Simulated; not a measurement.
Reactions of CH5F2NOSi, SMILES `N[SiH2]C(O)(F)F`.

Calculated with an electronic-structure code (gas phase, PBE0-D4/def2-TZVP geometries, no zero-point term in ΔE). CCSD(T)/CBS adds triple-zeta CCSD(T) − MP2 to the extrapolated MP2 energy (def2 sets, frozen cores). This one scheme is used for every species. DFT in def2-TZVPP. One conformer a species, not always the lowest.

| reaction | B2PLYP (eV) | r2SCAN-D4 (eV) | CCSD/CBS(def2) (eV) | HF/CBS(def2) (eV) | CCSD(T)/CBS(def2) (eV) |
| --- | --- | --- | --- | --- | --- |
| `N[SiH2]C(O)(F)F` + H₂S → `N[SiH2]S` + `OC(F)F` | -0.90 | -0.90 | -0.90 | -0.99 | -0.89 |
| `N[SiH2]C(O)(F)F` + `N[SiH](N)O` → `N[SiH2]N[SiH](N)O` + `OC(F)F` | -1.06 | -1.06 | -1.06 | -1.10 | -1.07 |
| `N[SiH2]C(O)(F)F` + `[AlH2][SH]` → `N[SiH2][S][AlH2]` + `OC(F)F` | -0.97 | -1.00 | -0.99 | -1.02 | -1.00 |
| `N[SiH2]C(O)(F)F` + `N[SiH](O)F` → `N[SiH2]O[SiH](N)F` + `OC(F)F` | -1.56 | -1.51 | -1.58 | -1.79 | -1.55 |
| `N[SiH2]C(O)(F)F` + CH₃OH → `COC(O)(F)F` + `N[SiH3]` | -0.08 | -0.12 | -0.06 | -0.30 | -0.04 |
| `N[SiH2]C(O)(F)F` + `N[Si](O)(O)O` → `N[SiH2]O[Si](N)(O)O` + `OC(F)F` | -1.57 | -1.55 | -1.58 | -1.73 | -1.57 |
| `N[SiH2]C(O)(F)F` + `NCN` → `NCN[SiH2]N` + `OC(F)F` | -0.89 | -0.85 | -0.90 | -1.00 | -0.88 |

Largest T1 diagnostic: 0.012, for `N[SiH2]C(O)(F)F`.

Wall times of runs on species here: PBE0-D4/def2-TZVP vibrational analysis (12 runs), 2.9 s to 3.6 min each. They ran on 2 to 4 threads of various AMD EPYC and Arm Neoverse processors (where recorded). Some shared hosts; development build.
